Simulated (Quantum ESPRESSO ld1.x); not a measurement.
The numbers below are computed, except where a source is named.
Species: Ra II. Configuration: [Rn] 7s1 (the NIST ground configuration).

Code: ld1.x of Quantum ESPRESSO 7.5. Model: Dirac Kohn-Sham, revPBE, spin-unpolarised, spherical densities, point nucleus.

Energy parts (eV):
| part | energy |
|---|---|
| total | -681660 |
| kinetic | 817756 |
| electron-nucleus | -1744073 |
| Hartree | 256686 |
| exchange-correlation | -12029 |

Orbitals (lengths in bohr, moments of r in powers of bohr; <r^-3> diverges for s and p1/2; r(max) is where P^2 peaks; r(90%) holds 90 % of the orbital's charge):
orbital,occ.,eigenvalue (eV),<r>,r(max),r(90%),<r^-3>,small-component weight
1s1/2,2,-104031,0.01455,0.008768,0.0268,-,1.15e-01
2s1/2,2,-19102.5,0.06041,0.05185,0.0953,-,2.69e-02
2p1/2,2,-18387.8,0.04921,0.03743,0.0829,-,2.70e-02
2p3/2,4,-15311.3,0.05890,0.04586,0.0957,30080,2.32e-02
3s1/2,2,-4741.54,0.1571,0.1461,0.232,-,9.16e-03
3p1/2,2,-4418.35,0.1480,0.1356,0.224,-,9.10e-03
3p3/2,4,-3717.98,0.1655,0.1525,0.248,7318,8.00e-03
3d3/2,4,-3200.13,0.1431,0.1177,0.223,1296,7.89e-03
3d5/2,6,-3054.98,0.1484,0.1223,0.229,1022,7.60e-03
4s1/2,2,-1167.32,0.3436,0.3264,0.492,-,3.26e-03
4p1/2,2,-1023.98,0.3429,0.3229,0.497,-,3.16e-03
4p3/2,4,-845.709,0.3785,0.3561,0.547,1879,2.73e-03
4d3/2,4,-615.645,0.3779,0.3450,0.561,308.2,2.52e-03
4d5/2,6,-582.547,0.3888,0.3548,0.576,236.9,2.42e-03
4f5/2,6,-281.443,0.3850,0.3060,0.602,56.29,2.07e-03
4f7/2,8,-273.214,0.3907,0.3103,0.610,52.96,2.03e-03
5s1/2,2,-246.982,0.7323,0.6898,1.04,-,9.83e-04
5p1/2,2,-193.785,0.7682,0.7144,1.10,-,8.92e-04
5p3/2,4,-154.725,0.8494,0.7869,1.21,409.0,7.52e-04
5d3/2,4,-77.7591,0.9791,0.8678,1.44,52.62,5.66e-04
5d5/2,6,-72.2144,1.010,0.8930,1.48,39.83,5.36e-04
6s1/2,2,-40.3674,1.677,1.521,2.39,-,2.17e-04
6p1/2,2,-26.3210,1.909,1.690,2.76,-,1.66e-04
6p3/2,4,-20.6525,2.156,1.895,3.13,57.28,1.30e-04
6d3/2,0,-6.2229,3.498,2.747,5.39,3.276,4.80e-05
6d5/2,0,-5.8863,3.653,2.869,5.63,2.393,4.39e-05
7s1/2,1,-7.5853,4.329,3.842,6.24,-,3.33e-05
7p1/2,0,-5.0611,5.374,4.720,7.79,-,2.10e-05
7p3/2,0,-4.4507,5.954,5.278,8.56,6.386,1.74e-05

The highest occupied level is 7s1/2 at -7.585 eV. Summed over all electrons, <r^2> = 79.47 bohr^2, which gives a Langevin (diamagnetic) susceptibility term of -62.9 x 10^-6 cm^3/mol. For comparison, the ionisation energy in NIST's Atomic Spectra Database is 10.147 eV (measured). In exact Kohn-Sham theory the highest level is minus the ionisation energy, but local and semilocal functionals leave it too shallow, through self-interaction and a potential that decays too fast; potentials with the right tail come closer.

Beside tabulated values, note that spin-unpolarised runs miss the spin-polarisation part of the exchange energy of open shells.

Time and hardware: the calculation behind this needed 0.82 s of wall time on one thread (processor not recorded).
